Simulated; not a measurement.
The numbers below are computed, except where a source is named.
Species: Pu14+. Configuration: [Hg].

Code: a radial shooting solver on a logarithmic mesh with Libxc functionals. Model: non-relativistic Kohn-Sham, LB94 model potential, spin-polarised, spherical densities, point nucleus; relativity is left out, which matters for an element this heavy.

Energy parts (hartree):
part                   energy
kinetic            27001.9378
electron-nucleus  -63289.0354
Hartree             9767.7363
(The LB94 potential has no energy functional, so no total or exchange-correlation energy is given.)

Orbitals (lengths in bohr, moments of r in powers of bohr):
| orbital | occ. | eigenvalue (hartree) | <r> | <r^2> |
|---|---|---|---|---|
| 1s | 2 | -3878.492 | 0.01607 | 0.0003450 |
| 2s | 2 | -683.9373 | 0.06720 | 0.005287 |
| 2p | 6 | -662.7999 | 0.05663 | 0.003877 |
| 3s | 2 | -180.8590 | 0.1669 | 0.03171 |
| 3p | 6 | -170.3962 | 0.1582 | 0.02889 |
| 3d | 10 | -150.7711 | 0.1369 | 0.02180 |
| 4s | 2 | -53.12110 | 0.3552 | 0.1417 |
| 4p | 6 | -48.23571 | 0.3540 | 0.1417 |
| 4d | 10 | -39.10484 | 0.3490 | 0.1396 |
| 4f | 14 | -26.44575 | 0.3330 | 0.1289 |
| 5s | 2 | -18.46927 | 0.7171 | 0.5728 |
| 5p | 6 | -16.51859 | 0.7420 | 0.6154 |
| 5d | 10 | -13.05702 | 0.8026 | 0.7252 |
| 6s | 2 | -8.88940 | 1.335 | 1.973 |
| 6p | 0 | -8.11363 | 1.402 | 2.180 |
| 7s | 0 | -5.34173 | 2.165 | 5.191 |

The highest occupied level is 6s at -241.89 eV. For comparison, the ionisation energy in NIST's Atomic Spectra Database is 258 eV (theoretical). In exact Kohn-Sham theory the highest level is minus the ionisation energy; the functional's error, spin-orbit coupling or QED terms that a run lacks, the filling of open shells and the uncertainty of a tabulated value can all part the two. Summed over all electrons, <r^2> = 20.86 bohr^2, which gives a Langevin (diamagnetic) susceptibility term of -16.5 x 10^-6 cm^3/mol. The density falls to 0.001 e/bohr^3 at r = 2.41 bohr. The electron density at the nucleus is 6.003e+05 e/bohr^3.

Cost: the run behind this took 0.5 s on one thread (processor not recorded).
